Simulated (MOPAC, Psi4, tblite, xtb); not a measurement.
Dimer CH2O ··· C3H6O (SMILES C=O and CC(C)=O) at R = 3.88 Å between the centres of mass, closest contact 2.65 Å (a random orientation, not optimised). Geometry in Å and degrees:

```
C
O 1 1.2088
C 1 1.5128 2 121.80
H 3 1.0873 1 110.09 2 1.21
H 3 1.0929 4 109.83 1 -121.60
H 3 1.0930 4 109.71 5 -117.14
C 1 1.5129 2 121.80 3 179.97
H 7 1.0873 1 110.09 2 1.56
H 7 1.0928 8 109.85 1 -121.66
H 7 1.0931 8 109.68 9 -117.14
O 9 2.7525 7 128.25 8 36.63
C 11 1.1988 9 88.07 7 32.56
H 12 1.1075 11 122.05 9 34.24
H 12 1.1075 13 115.90 11 180.00
```

Levels: GFN2-xTB (tblite); SAPT0/jun-cc-pVDZ, frozen core (Psi4); BLYP/def2-TZVP, counterpoise-corrected (Psi4); BLYP-D3(BJ)/def2-TZVP, counterpoise-corrected (Psi4); PBE/def2-TZVP, counterpoise-corrected (Psi4); PBE-D3(BJ)/def2-TZVP, counterpoise-corrected (Psi4); HF/aug-cc-pVDZ, counterpoise-corrected (Psi4); MP2/aug-cc-pVDZ = DF-MP2/aug-cc-pVDZ, frozen core, counterpoise-corrected run with Psi4; SCS-MP2/aug-cc-pVDZ = DF-SCS-MP2/aug-cc-pVDZ, frozen core, counterpoise-corrected (Psi4 1.11); PM7, restricted, heats of formation (MOPAC); PM6, restricted, heats of formation (MOPAC); GFN1-xTB (xtb).

### Question
What interaction energy does each level give?

### Answer

```
method                 E_int / kcal/mol
---------------------  ----------------
GFN1-xTB                          -2.43
PM7                               -2.32
GFN2-xTB                          -2.29
PBE-D3(BJ)/def2-TZVP              -2.24
SAPT0/jun-cc-pVDZ                 -2.00
BLYP-D3(BJ)/def2-TZVP             -1.98
PM6                               -1.87
MP2/aug-cc-pVDZ                   -1.81
SCS-MP2/aug-cc-pVDZ               -1.29
PBE/def2-TZVP                     -0.94
HF/aug-cc-pVDZ                    -0.31
BLYP/def2-TZVP                     0.39
```
